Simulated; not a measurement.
Gas-phase electronic energies from the program, PBE0-D4/def2-TZVP geometries. CCSD(T)/CBS is the MP2 limit (def2-TZVPP, def2-QZVPP) plus CCSD(T) − MP2 in def2-TZVPP, frozen cores. Functionals use def2-TZVPP. One conformer a species, not always the lowest. Close contacts that the SMILES don't draw, and that count in the energies: Cl···B 2.09 Å in `BC(C)(C)Cl`.

`BC(C)(C)Cl` + `SBS` → `BSBS` + `CC(C)Cl`  (ligand exchange at a B–C bond)

`BC(C)(C)Cl`:

```xyz
13

B    -0.568    0.871   -1.256
C    -0.093   -0.011   -0.059
C     0.972   -1.050   -0.254
C    -0.240    0.475    1.352
Cl   -1.762   -0.731   -0.636
H    -1.171    1.878   -1.029
H    -0.171    0.620   -2.355
H     1.940   -0.568   -0.077
H     0.879   -1.878    0.454
H     0.972   -1.440   -1.271
H    -0.338   -0.347    2.066
H    -1.088    1.151    1.458
H     0.669    1.031    1.606
```

`SBS`:

```xyz
6

S    -1.524   -0.762    0.640
B     0.139   -0.167    0.395
S     0.630    0.734   -1.067
H    -2.075   -0.318   -0.504
H     0.915   -0.405    1.266
H     1.916    0.918   -0.729
```

`BSBS`:

```xyz
8

B     1.670   -0.482    0.856
S     0.737    0.980    0.438
B    -0.735    0.292   -0.372
S    -1.962    1.440   -0.961
H     1.258   -1.565    0.583
H     2.710   -0.308    1.412
H    -0.867   -0.882   -0.501
H    -2.811    0.525   -1.455
```

`CC(C)Cl`:

```xyz
11

C     0.384    1.174    0.377
C    -0.544    0.004    0.147
C     0.090   -1.113   -0.648
Cl   -1.097   -0.638    1.739
H    -0.102    1.956    0.960
H     1.282    0.853    0.910
H     0.687    1.596   -0.586
H    -1.461    0.340   -0.340
H     0.386   -0.740   -1.632
H     0.980   -1.489   -0.140
H    -0.604   -1.943   -0.787
```

```
             level  ΔE (eV)
         r2SCAN-D4    -0.56
              PBE0    -0.61
    MP2/def2-TZVPP    -0.63
CCSD(T)/def2-TZVPP    -0.63
     HF/def2-QZVPP    -0.89
    MP2/def2-QZVPP    -0.65
      HF/CBS(def2)    -0.89
    CCSD/CBS(def2)    -0.70
```

(1) What does CCSD(T)/CBS give? (Best estimate.)

Largest T1 diagnostic among the species: 0.015.

Answers

(1) The program gave: -0.65 eV. The listed levels differ from it by 0.09, 0.04, 0.02, 0.02, -0.24, 0.00, -0.24, -0.05 eV.

In def2-TZVPP, CCSD(T) changes the Hartree–Fock value by +0.25 eV (the triples alone add +0.04 eV) and MP2 changes it by +0.25 eV. From PBE to PBE0 (25 % exact exchange), in def2-TZVPP and without D4, ΔE moves by −0.05 eV. The D4 term adds +0.05 eV with B3LYP and +0.02 eV with PBE0; it sums over pairs of atoms, weighted by their polarisabilities, and B3LYP, whose exchange is more repulsive, gets the larger term.

B3LYP here is the variant with VWN-RPA as its local correlation; programs differ in this.

CCSD(T)/CBS has its own doubt, a few kJ/mol and more with outer-core shells, so smaller differences from it don't rank the levels.

Wall times of runs on species here (6 to 13 atoms): PBE0-D4/def2-TZVPP single point (4 runs), 2.2 to 4.1 s each on 2 to 4 threads; r2SCAN-D4/def2-TZVPP single point (4 runs), 3.3 to 7 s each on 2 to 4 threads; PBE0-D4/def2-TZVP relaxation (4 runs), 16 to 31 s each on 2 to 4 threads; MP2/def2-QZVPP single point (4 runs), 11 to 32 s each on 2 to 4 threads; PBE0-D4/def2-TZVP vibrational analysis (3 runs), 46 s to 3.4 min each on 2 threads; CCSD(T)/def2-TZVPP single point (4 runs), 14 s to 6.8 min each on 2 to 4 threads. They ran on Arm Neoverse V1 or Intel Xeon Platinum 8124M (where recorded). Some hosts were shared, so the times are rough. The program was a development build.
